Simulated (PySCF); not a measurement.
Compound: C2H14N2Si5.
Numbering: `[CH3:1][SiH2:2][Si@@:3]([SiH3:4])([SiH2:5][NH2:6])[SiH2:7][C:8]#[N:9]` (hydrogens: H10, H11, H12 on C1; H13, H14 on Si2; H15, H16, H17 on Si4; H18, H19 on Si5; H20, H21 on N6; H22, H23 on Si7)

A GFN2-xTB structure was refined with PBE0-D3(BJ)/def2-SVP geometry optimisation, gas phase (PySCF). Its GFN2-xTB values:

```csv
coordinate,GFN2-xTB
C1–Si2,1.900 Å
C1–H10,1.086 Å
Si2–Si3,2.348 Å
Si2–H13,1.470 Å
Si2–H14,1.469 Å
Si3–Si4,2.353 Å
Si3–Si5,2.361 Å
Si3–Si7,2.360 Å
Si4–H15,1.466 Å
Si5–N6,1.720 Å
Si5–H18,1.465 Å
Si5–H19,1.466 Å
N6–H20,1.007 Å
Si7–H22,1.469 Å
Si7–H23,1.469 Å
C8≡N9,1.148 Å
C1–Si2–Si3,108.3°
Si2–Si3–Si5,113.9°
Si2–Si3–Si7,106.6°
Si3–Si5–N6,115.0°
Si3–Si7–C8,105.5°
Si4–Si3–Si5,110.6°
Si4–Si3–Si7,106.6°
Si5–Si3–Si7,108.7°
C1–Si2–Si3–Si4,52°
Si2–Si3–Si5–N6,175°
Si2–Si3–Si7–C8,-157°
```

Task: How do these coordinates change at the PBE0-D3(BJ)/def2-SVP level?

Result: 
```
    coordinate  PBE0-D3(BJ)/def2-SVP (Å or °)  change
       Si4–H15                          1.497  +0.031
       Si5–H18                          1.494  +0.029
       Si2–H14                          1.497  +0.028
       Si5–H19                          1.494  +0.028
       Si2–H13                          1.497  +0.027
       Si7–H23                          1.492  +0.023
       Si7–H22                          1.492  +0.023
       Si3–Si7                          2.338  -0.022
        C1–Si2                          1.884  -0.016
        C1–H10                          1.101  +0.015
         C8≡N9                          1.161  +0.013
       Si3–Si4                          2.342  -0.011
       Si3–Si5                          2.371  +0.010
        N6–H20                          1.014  +0.007
        Si5–N6                          1.727  +0.007
       Si2–Si3                          2.343  -0.005
   Si2–Si3–Si5                          118.8    +4.9
   Si5–Si3–Si7                          105.1    -3.6
   Si4–Si3–Si5                          107.6    -3.0
   Si2–Si3–Si7                          109.2    +2.6
    C1–Si2–Si3                          110.8    +2.5
   Si4–Si3–Si7                          104.1    -2.5
    Si3–Si5–N6                          113.1    -1.9
    Si3–Si7–C8                          103.8    -1.7
Si2–Si3–Si5–N6                           -167     +18
Si2–Si3–Si7–C8                           -169     -12
C1–Si2–Si3–Si4                             59      +7
```

The energy falls by 24.3 kJ/mol over 14 energy and gradient evaluations, the largest force component goes from 0.0325 to 3.2e-04 Eh/bohr, and the atoms move by 0.310 Å rms after alignment. Among the bonds, Si4–H15 and Si4–H16 change most and about equally (+0.031 Å). Bonds longer at the end by more than 0.005 Å: 17 of 22; shorter: 3. Among the dihedrals that turn most is Si4–Si3–Si5–H19, from 57° to 81°. Rotational constants go from 810.5, 474.6, 425.0 to 840.7, 479.8, 429.2 MHz.

The run used 216 basis functions and 101 SCF cycles in all. The run took 6.2 min on one thread of an Intel Xeon 6975P-C, no GPU (shared host), and the process peaked at 0.97 GiB of memory.

PBE0-D3(BJ)/def2-SVP frequencies: not computed here. The numbers are those of one conformer.
